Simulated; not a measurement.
Neutral oganesson, 118 electrons, occupied as [Rn] 5f14 6d10 7s2 7p5 7d1 (a chosen configuration; the ground configuration is not known). Method: scalar-relativistic Kohn-Sham, RPBE, spin-polarised, spherical densities, finite nucleus; open shells are filled with parallel spins first (spin-orbit coupling, left out, can overturn this in heavy ions); Fermi nuclear charge, rms radius 6.14 fm (estimated from 0.836 A^(1/3) + 0.57 fm); computed with a radial shooting solver on a logarithmic mesh with Libxc functionals.

Normalised radial functions P(r) = r R(r), r in bohr:

| r | 6d down | 7p up | 7d up |
|---|---|---|---|
| 0.0006063 | 0.0000 | 0.0014 | 0.0000 |
| 0.0007229 | 0.0000 | 0.0019 | 0.0000 |
| 0.000862 | 0.0000 | 0.0024 | 0.0000 |
| 0.001028 | 0.0001 | 0.0032 | 0.0000 |
| 0.001226 | 0.0001 | 0.0041 | 0.0000 |
| 0.001462 | 0.0001 | 0.0053 | 0.0000 |
| 0.001743 | 0.0002 | 0.0069 | 0.0000 |
| 0.002078 | 0.0003 | 0.0089 | 0.0000 |
| 0.002478 | 0.0005 | 0.0114 | 0.0001 |
| 0.002932 | 0.0007 | 0.0144 | 0.0001 |
| 0.003496 | 0.0012 | 0.0184 | 0.0002 |
| 0.004168 | 0.0018 | 0.0233 | 0.0002 |
| 0.004971 | 0.0028 | 0.0294 | 0.0004 |
| 0.005927 | 0.0044 | 0.0367 | 0.0006 |
| 0.007068 | 0.0067 | 0.0453 | 0.0009 |
| 0.008428 | 0.0103 | 0.0551 | 0.0014 |
| 0.01005 | 0.0157 | 0.0658 | 0.0021 |
| 0.01198 | 0.0235 | 0.0767 | 0.0032 |
| 0.01429 | 0.0350 | 0.0867 | 0.0048 |
| 0.01704 | 0.0511 | 0.0941 | 0.0070 |
| 0.02032 | 0.0734 | 0.0966 | 0.0100 |
| 0.02423 | 0.1027 | 0.0912 | 0.0140 |
| 0.02889 | 0.1395 | 0.0752 | 0.0190 |
| 0.03445 | 0.1826 | 0.0466 | 0.0249 |
| 0.04108 | 0.2280 | 0.0056 | 0.0310 |
| 0.04899 | 0.2677 | -0.0435 | 0.0364 |
| 0.05841 | 0.2893 | -0.0914 | 0.0393 |
| 0.06965 | 0.2768 | -0.1237 | 0.0376 |
| 0.08306 | 0.2149 | -0.1246 | 0.0291 |
| 0.09904 | 0.0964 | -0.0831 | 0.0130 |
| 0.1172 | -0.0598 | -0.0065 | -0.0083 |
| 0.1397 | -0.2343 | 0.0899 | -0.0321 |
| 0.1666 | -0.3613 | 0.1620 | -0.0492 |
| 0.1986 | -0.3755 | 0.1656 | -0.0508 |
| 0.2369 | -0.2376 | 0.0804 | -0.0316 |
| 0.2825 | 0.0310 | -0.0664 | 0.0053 |
| 0.3368 | 0.3355 | -0.2011 | 0.0466 |
| 0.4016 | 0.5365 | -0.2382 | 0.0728 |
| 0.4789 | 0.5156 | -0.1347 | 0.0676 |
| 0.5711 | 0.2455 | 0.0718 | 0.0279 |
| 0.681 | -0.1887 | 0.2762 | -0.0331 |
| 0.812 | -0.6333 | 0.3651 | -0.0912 |
| 0.9683 | -0.9427 | 0.2789 | -0.1228 |
| 1.155 | -1.0418 | 0.0403 | -0.1142 |
| 1.377 | -0.9447 | -0.2643 | -0.0658 |
| 1.642 | -0.7288 | -0.5336 | 0.0112 |
| 1.958 | -0.4851 | -0.6958 | 0.1011 |
| 2.334 | -0.2791 | -0.7268 | 0.1888 |
| 2.784 | -0.1376 | -0.6448 | 0.2627 |
| 3.319 | -0.0572 | -0.4946 | 0.3152 |
| 3.958 | -0.0196 | -0.3295 | 0.3447 |
| 4.682 | -0.0058 | -0.1959 | 0.3549 |
| 5.583 | -0.0013 | -0.0979 | 0.3514 |
| 6.658 | -0.0002 | -0.0417 | 0.3397 |
| 7.939 | 0.0000 | -0.0149 | 0.3158 |
| 9.467 | 0.0000 | -0.0042 | 0.2684 |
| 11.29 | 0.0000 | -0.0009 | 0.2080 |
| 13.46 | 0.0000 | -0.0001 | 0.1498 |
| 16.05 | 0.0000 | 0.0000 | 0.1004 |
| 19.14 | 0.0000 | 0.0000 | 0.0587 |
| 22.82 | 0.0000 | 0.0000 | 0.0279 |
| 27.22 | 0.0000 | 0.0000 | 0.0106 |

6d down: eigenvalue -40.282 eV, 3 radial nodes at r = 0.110, 0.277, 0.634 bohr, <r> = 1.29 bohr, 90 % of the charge inside 1.88 bohr. 7p up: eigenvalue -10.756 eV, 5 radial nodes at r = 0.0420, 0.119, 0.262, 0.540, 1.18 bohr, <r> = 2.58 bohr, 90 % of the charge inside 3.75 bohr. 7d up: eigenvalue -0.696 eV, 4 radial nodes at r = 0.110, 0.276, 0.621, 1.60 bohr, <r> = 7.41 bohr, 90 % of the charge inside 12.3 bohr.

Time and hardware: the calculation behind this took 0.49 s of wall time on one thread (processor not recorded).
